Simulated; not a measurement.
Values are calculated unless marked as measured or tabulated.
Species: the ytterbium ion Yb3+. Configuration: [Kr] 4d10 4f13 5s1 5p6 6p1 (not the ground configuration).

Level of theory: scalar-relativistic Kohn-Sham, PBE, spin-unpolarised, spherical densities, point nucleus (a radial shooting solver on a logarithmic mesh with Libxc functionals).

Energy parts (hartree):
total: -14055.5619
kinetic: 15319.5987
electron-nucleus: -34499.8519
Hartree: 5415.9543
exchange-correlation: -291.2629

Orbitals (lengths in bohr, moments of r in powers of bohr; r(max) is where P^2 peaks; r(90%) holds 90 % of the orbital's charge):
orbital	occ.	eigenvalue (hartree)	r(90%)	<r^4>	r(max)
1s	2	-2252.323	0.0357	7.550e-07	0.01237
2s	2	-382.9074	0.129	0.0001161	0.07057
2p	6	-337.6234	0.121	0.00008918	0.05756
3s	2	-87.53438	0.318	0.004341	0.1994
3p	6	-73.88643	0.323	0.004611	0.1966
3d	10	-57.28267	0.305	0.003596	0.1603
4s	2	-18.49152	0.700	0.1049	0.4550
4p	6	-14.01038	0.753	0.1393	0.4762
4d	10	-8.11314	0.840	0.2139	0.4908
5s	1	-3.44155	1.68	3.475	1.057
5p	6	-2.35911	1.97	6.552	1.198
4f	13	-1.64142	1.22	1.132	0.4805
6p	1	-0.76485	4.73	215.4	3.093

The highest occupied level is 6p at -20.813 eV. The density falls to 0.001 e/bohr^3 at r = 4.24 bohr. Summed over all electrons, <r^2> = 41.96 bohr^2, which gives a Langevin (diamagnetic) susceptibility term of -33.2 x 10^-6 cm^3/mol.

Cost: the run behind this needed 0.18 s of wall time on one thread (processor not recorded).
